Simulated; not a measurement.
Computed with an electronic-structure code on PBE0-D4/def2-TZVP structures; ΔE is electronic, products minus reactants. CCSD(T)/CBS adds triple-zeta CCSD(T) − MP2 to the extrapolated MP2 energy (def2 sets, frozen cores). DFT in def2-TZVPP. For Ga outer-core shells are correlated without core-valence functions, which leaves a few kJ/mol of doubt a bond. Scalar relativity is left out up to krypton. Each species was taken in one conformer, which may not be the lowest.

Consider the cleavage of the B–Ga bond: `C[BH][GaH][CH3]` + `NCS` → `CBSCN` + `[CH3][GaH2]`.

`C[BH][GaH][CH3]`:

Z-matrix (Å, degrees):
```
C
B 1 1.558
H 1 1.105 2 103.4
H 1 1.094 2 113.7 3 113.1
H 1 1.091 2 117.2 3 -117.0
Ga 2 2.082 1 126.1 3 99.9
H 2 1.206 1 116.0 3 -76.8
C 6 1.979 2 125.3 1 -86.4
H 6 1.587 2 120.6 1 94.3
H 8 1.094 6 109.3 2 120.8
H 8 1.094 6 109.6 2 -122.5
H 8 1.090 6 113.6 2 -0.7
```

`NCS`:

```xyz
8

N     1.053   -0.423   -0.091
C    -0.062    0.496   -0.076
S    -1.510   -0.148   -0.951
H     1.866    0.001    0.342
H     0.833   -1.267    0.421
H     0.219    1.395   -0.630
H    -0.398    0.817    0.917
H    -2.002   -0.870    0.068
```

`CBSCN`:

```xyz
13

C    -0.739   -0.852   -2.231
B    -0.413   -0.083   -0.914
S     1.193   -0.164   -0.175
C     1.002    0.871    1.352
N     0.257    0.304    2.427
H     0.092   -1.426   -2.644
H    -1.086   -0.147   -2.995
H    -1.580   -1.534   -2.061
H    -1.246    0.586   -0.364
H     0.544    1.808    1.037
H     2.023    1.079    1.675
H     0.656   -0.572    2.739
H    -0.702    0.130    2.154
```

`[CH3][GaH2]`:

Cartesian coordinates in Å:
```
C 0.860 0.102 -0.262
Ga -1.018 -0.116 0.277
H 1.504 -0.293 0.531
H 1.095 -0.436 -1.181
H 1.118 1.156 -0.386
H -1.669 0.891 1.298
H -1.889 -1.304 -0.277
```

```json
{"level": "ωB97X-V", "ΔE (kcal/mol)": "-32.3"}
{"level": "HF/def2-TZVPP", "ΔE (kcal/mol)": "-31.3"}
{"level": "SCS-MP2/def2-TZVPP", "ΔE (kcal/mol)": "-32.8"}
{"level": "CCSD/CBS(def2)", "ΔE (kcal/mol)": "-30.4"}
```

What does CCSD(T)/CBS give? (Estimate.)

The program gave: -31.4 kcal/mol. The listed levels differ from it by -0.9, 0.1, -1.4, 1.0 kcal/mol.

Largest T1 diagnostic among the species: 0.013.

The D4 term adds −0.8 kcal/mol with B3LYP and −0.4 kcal/mol with PBE0; it sums over pairs of atoms, weighted by their polarisabilities, and B3LYP, whose exchange is more repulsive, gets the larger term. In def2-TZVPP, CCSD(T) changes the Hartree–Fock value by −0.9 kcal/mol (the triples alone add −1.0 kcal/mol) and MP2 changes it by −2.7 kcal/mol.

B3LYP here is the variant with VWN-RPA as its local correlation; programs differ in this.

CCSD(T)/CBS has its own doubt, a few kJ/mol and more with outer-core shells, so smaller differences from it don't rank the levels.

Wall times of runs on species here (7 to 13 atoms): PBE0-D4/def2-TZVPP single point (4 runs), 1.6 to 2.5 s each on 2 to 4 threads; wB97X-V/def2-TZVPP single point (4 runs), 5.5 to 7 s each on 2 to 4 threads; PBE0-D4/def2-TZVP relaxation (4 runs), 9.5 to 41 s each on 2 to 4 threads; PBE0-D4/def2-TZVP vibrational analysis (2 runs), 51 to 53 s each on 2 threads; CCSD(T)/def2-TZVPP single point (4 runs), 17 s to 2.8 min each on 2 to 4 threads. The processor was Arm Neoverse V2 (where recorded). Some hosts were shared, and the program was a development build.
